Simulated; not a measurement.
Results of a calculation; reference values are marked as such.
Species: the curium ion Cm61+. Configuration: [Ar] 3d10 4s2 4p5 (the NIST ground configuration). Level of theory: Dirac Kohn-Sham, PBE, spin-unpolarised, spherical densities, point nucleus; open shells are shared between the two j in proportion to 2j + 1 (a radial shooting solver on a logarithmic mesh with Libxc functionals).

Radial electron density D(r) = 4 pi r^2 rho(r):

| r (bohr) | D(r) (e/bohr) |
|---|---|
| 0.001063 | 31.89 |
| 0.001198 | 36.85 |
| 0.001351 | 42.45 |
| 0.001523 | 48.71 |
| 0.001703 | 55.18 |
| 0.001921 | 62.77 |
| 0.002165 | 71.02 |
| 0.002442 | 79.88 |
| 0.002753 | 89.25 |
| 0.003104 | 98.95 |
| 0.003472 | 108.1 |
| 0.003914 | 117.9 |
| 0.004413 | 127.1 |
| 0.004976 | 135.5 |
| 0.00561 | 142.7 |
| 0.006326 | 148.2 |
| 0.007132 | 151.7 |
| 0.007978 | 152.9 |
| 0.008995 | 152.0 |
| 0.01014 | 149.1 |
| 0.01143 | 144.7 |
| 0.01289 | 139.8 |
| 0.01454 | 135.4 |
| 0.01626 | 133.1 |
| 0.01833 | 133.6 |
| 0.02067 | 138.0 |
| 0.0233 | 146.4 |
| 0.02628 | 157.6 |
| 0.02963 | 169.7 |
| 0.03314 | 179.2 |
| 0.03736 | 184.5 |
| 0.04212 | 182.9 |
| 0.0475 | 174.2 |
| 0.05355 | 160.8 |
| 0.06038 | 147.4 |
| 0.06753 | 139.7 |
| 0.07614 | 139.9 |
| 0.08585 | 148.6 |
| 0.0968 | 160.7 |
| 0.1091 | 167.7 |
| 0.1231 | 162.5 |
| 0.1387 | 142.7 |
| 0.1552 | 115.4 |
| 0.175 | 85.56 |
| 0.1973 | 63.28 |
| 0.2224 | 51.26 |
| 0.2508 | 45.74 |
| 0.2828 | 40.49 |
| 0.3163 | 32.63 |
| 0.3566 | 21.89 |
| 0.4021 | 11.94 |
| 0.4533 | 5.186 |
| 0.5111 | 1.752 |
| 0.5763 | 0.4492 |
| 0.6446 | 0.09573 |
| 0.7268 | 0.01319 |
| 0.8195 | 0.001251 |

D(r) has 3 maxima, at r = 0.00811, 0.0386, 0.111 bohr, and minima at 0.0171, 0.0714 bohr, inside which lie 2.11, 10.82 electrons.

The calculation behind this took 0.07 s of wall time on one thread (processor not recorded).
